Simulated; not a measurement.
Two members of one family (Series GaCl2X), computed with an electronic-structure code in the gas phase. The two geometries come from different levels. Binding counts from free atoms in the multiplicity of their measured ground term, without zero-point energy. A dash marks a value that wasn't run or was left out as unsound. The structures are stationary points that may keep the symmetry of their start. Remarks come from the PBE and PBE0 runs and from stability tests at other levels; not every state was tested. HOMO above LUMO (over both spins in singlets and doublets, within one spin in higher multiplets; at PBE or PBE0), or a gap under 0.15 eV within one spin, warns that the state may not be the lowest or that an electron is smeared out.

First: GaCl2(SiH3) (singlet, charge 0, PBE-D4/def2-SVP geometry).

| atom | x (Å) | y (Å) | z (Å) |
| --- | --- | --- | --- |
| Ga1 | 1.119 | 0.279 | -0.463 |
| Cl2 | 2.949 | 0.156 | 0.692 |
| Cl3 | 1.439 | 0.922 | -2.508 |
| Si4 | -1.046 | -0.249 | 0.434 |
| H5 | -2.094 | 0.552 | -0.282 |
| H6 | -1.066 | 0.056 | 1.905 |
| H7 | -1.301 | -1.716 | 0.223 |

| level | HOMO (eV) | LUMO (eV) | gap (eV) | vertical IE (eV) | vertical triplet (eV) | binding per atom (eV) |
| --- | --- | --- | --- | --- | --- | --- |
| PBE-D4/def2-SVP | -7.16 | -2.66 | 4.50 | – | – | 2.86 |
| r2SCAN-D4/def2-TZVP | -7.59 | -2.71 | 4.88 | 10.18 | 4.27 | 2.89 |
| PBE0-D4/def2-SVP | -8.40 | -1.97 | 6.43 | – | – | 2.84 |
| PBE0-D4/def2-TZVP | -8.46 | -2.11 | 6.36 | 10.33 | 4.46 | 2.84 |
| BHLYP-D4/def2-TZVP | -9.49 | -1.32 | 8.17 | – | – | 2.80 |

Second: GaCl2Me (singlet, charge 0, r2SCAN-D4/def2-SVP geometry).

```xyz
7

Ga    0.279    0.825    0.336
Cl    2.163    1.101    1.328
Cl   -0.876    2.625    0.151
C    -0.313   -0.892   -0.347
H     0.114   -1.038   -1.351
H    -1.410   -0.918   -0.421
H     0.043   -1.703    0.304
```

Problem. Estimate how these quantities change from the first to the second (second minus first).

Solution. 
```json
{"level": "PBE-D4/def2-SVP", "Δ HOMO (eV)": "-0.12", "Δ LUMO (eV)": "0.84", "Δ gap (eV)": "0.96", "Δ vertical IE (eV)": "–", "Δ vertical triplet (eV)": "–", "Δ binding per atom (eV)": "0.60"}
{"level": "r2SCAN-D4/def2-TZVP", "Δ HOMO (eV)": "-0.21", "Δ LUMO (eV)": "0.94", "Δ gap (eV)": "1.16", "Δ vertical IE (eV)": "0.38", "Δ vertical triplet (eV)": "1.29", "Δ binding per atom (eV)": "0.55"}
{"level": "PBE0-D4/def2-SVP", "Δ HOMO (eV)": "-0.29", "Δ LUMO (eV)": "0.91", "Δ gap (eV)": "1.19", "Δ vertical IE (eV)": "–", "Δ vertical triplet (eV)": "–", "Δ binding per atom (eV)": "0.59"}
{"level": "PBE0-D4/def2-TZVP", "Δ HOMO (eV)": "-0.33", "Δ LUMO (eV)": "0.90", "Δ gap (eV)": "1.23", "Δ vertical IE (eV)": "0.45", "Δ vertical triplet (eV)": "1.40", "Δ binding per atom (eV)": "0.57"}
{"level": "BHLYP-D4/def2-TZVP", "Δ HOMO (eV)": "-0.48", "Δ LUMO (eV)": "0.88", "Δ gap (eV)": "1.36", "Δ vertical IE (eV)": "–", "Δ vertical triplet (eV)": "–", "Δ binding per atom (eV)": "0.51"}
```

Remarks: gap within one spin near zero at PBE or PBE0 (+1 doublet), gap within one spin near zero at PBE or PBE0 (triplet).

Wall times with 7 atoms in the input: PBE-D4/def2-SVP single point (2 runs), 0.9 s each; PBE0-D4/def2-SVP single point (2 runs), 1.1 to 1.4 s each; BHLYP-D4/def2-TZVP single point (2 runs), 2.8 to 2.9 s each; PBE-D4/def2-SVP relaxation, 4 s; PBE0-D4/def2-TZVP single point (6 runs), 2.2 to 7.5 s each; r2SCAN-D4/def2-TZVP single point (6 runs), 3.1 to 9 s each; r2SCAN-D4/def2-SVP relaxation, 10 s. They ran on 4 threads of Arm Neoverse V1 or Arm Neoverse V2. Launch command: `dft run in.yaml --threads 4 --pin off --events-out ev --progress --plain --max-ram 3916MiB`. Each time covers all that its run computed. The hosts were shared, and the program was a development build.
